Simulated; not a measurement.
Es LXXXI, configuration [Ar] 3d1. Method: scalar-relativistic Kohn-Sham, TASK exchange with Perdew-Wang LDA correlation, spin-polarised, spherical densities, finite nucleus; open shells are filled with parallel spins first (spin-orbit coupling, left out, can overturn this in heavy ions); meta-GGA in the generalised Kohn-Sham scheme; Fermi nuclear charge, rms radius 5.85 fm (estimated from 0.836 A^(1/3) + 0.57 fm); computed with a radial shooting solver on a logarithmic mesh with Libxc functionals.

Local quantities along the radius. ELF = 1/(1 + alpha^2) is the electron localisation function; alpha = (tau - tau_W)/tau_unif compares the Pauli kinetic energy density with that of the uniform gas (summed over spins); s = |grad rho|/(2 (3 pi^2)^(1/3) rho^(4/3)) is the reduced gradient; -r V(r) is the screened charge that the Kohn-Sham potential of spin up presents (atomic units); r v_xc is r times the local exchange-correlation potential of spin up (hartree bohr, multiplicative part alone). tau is taken from the large components.

r (bohr)     ELF    alpha       s  -r V(r)    r v_xc
0.0005693  1.000  0.01494   1.264    98.97   -0.3190
0.0006419  1.000  0.01568   1.184    98.92   -0.3083
0.0007179  1.000  0.01647   1.116    98.87   -0.3017
0.0008095  1.000  0.01743   1.050    98.81   -0.2979
0.0009054  1.000  0.01846  0.9941    98.75   -0.2970
0.001021   1.000  0.01973  0.9402    98.69   -0.2986
0.001142   1.000  0.02111  0.8952    98.62   -0.3021
0.001287   0.999  0.02283  0.8523    98.54   -0.3077
0.00144    0.999  0.02472  0.8171    98.46   -0.3144
0.001624   0.999  0.02711  0.7842    98.36   -0.3228
0.001816   0.999  0.02978  0.7578    98.26   -0.3315
0.002048   0.999  0.03323  0.7339    98.14   -0.3415
0.00229    0.999  0.03716  0.7156    98.02   -0.3511
0.002582   0.998  0.04233  0.7002    97.87   -0.3613
0.002888   0.998  0.04836  0.6896    97.72   -0.3704
0.003256   0.997  0.05650  0.6823    97.54   -0.3795
0.003642   0.996  0.06623  0.6792    97.36   -0.3875
0.004107   0.994  0.07975  0.6798    97.14   -0.3962
0.004593   0.991  0.09637  0.6840    96.91   -0.4064
0.005179   0.986   0.1202  0.6923    96.66   -0.4238
0.005793   0.978   0.1503  0.7033    96.42   -0.4521
0.006479   0.965   0.1914  0.7170    96.17   -0.4990
0.007306   0.940   0.2525  0.7335    95.90   -0.5734
0.008171   0.901   0.3320  0.7486    95.64   -0.6549
0.009213   0.831   0.4502  0.7611    95.31   -0.7211
0.01031    0.736   0.5993  0.7641    94.93   -0.7274
0.01162    0.607   0.8038  0.7506    94.42   -0.6757
0.013      0.488    1.024  0.7150    93.91   -0.6217
0.01465    0.391    1.247  0.6471    93.38   -0.6090
0.01639    0.345    1.378  0.5595    92.89   -0.6449
0.01848    0.346    1.374  0.4564    92.36   -0.7104
0.02067    0.394    1.240  0.3735    91.83   -0.7766
0.0233     0.489    1.022  0.3178    91.22   -0.8436
0.02607    0.597   0.8211  0.3018    90.62   -0.8961
0.02939    0.702   0.6508  0.3189    89.94   -0.9415
0.03287    0.772   0.5441  0.3598    89.28   -0.9819
0.03706    0.811   0.4831  0.4244    88.59    -1.032
0.04146    0.815   0.4765  0.5007    87.96    -1.089
0.04674    0.775   0.5389  0.5959    87.31    -1.159
0.05228    0.669   0.7037  0.6872    86.66    -1.168
0.05895    0.463    1.077  0.7550    85.79   -0.9785
0.06593    0.273    1.633  0.7302    85.00   -0.8135
0.07375    0.188    2.075  0.5765    84.45   -0.8755
0.08315    0.224    1.861  0.3572    83.95    -1.025
0.093      0.388    1.256  0.2517    83.49    -1.160
0.1049     0.635   0.7588  0.2774    82.97    -1.234
0.1173     0.784   0.5242  0.3814    82.48    -1.247
0.1322     0.848   0.4226  0.5448    82.07    -1.272
0.1479     0.858   0.4075  0.7472    81.79    -1.313
0.1668     0.828   0.4563   1.046    81.64    -1.386
0.1865     0.751   0.5756   1.453    81.52    -1.396
0.2103     0.586   0.8409   2.135    80.88   -0.8356
0.2352     0.352    1.357   3.184    79.50    0.5194
0.2652     0.128    2.611   5.159    78.95     1.056
0.2967     0.031    5.548   8.598    79.75    0.2511
0.3345     0.005    14.71   16.02    80.12   -0.1221
0.3741     0.001    43.48   31.04    80.10   -0.1027
0.4218     0.000    170.8   69.51    80.05  -0.05101
0.4718     0.000    758.8   163.5    80.02  -0.02276

On this mesh the ELF has minima near r = 0.016, 0.074 bohr, which separate the shells, and maxima near 0.041 (0.81), 0.15 (0.86).

Time and hardware: the run behind this took 0.17 s on one thread (processor not recorded).
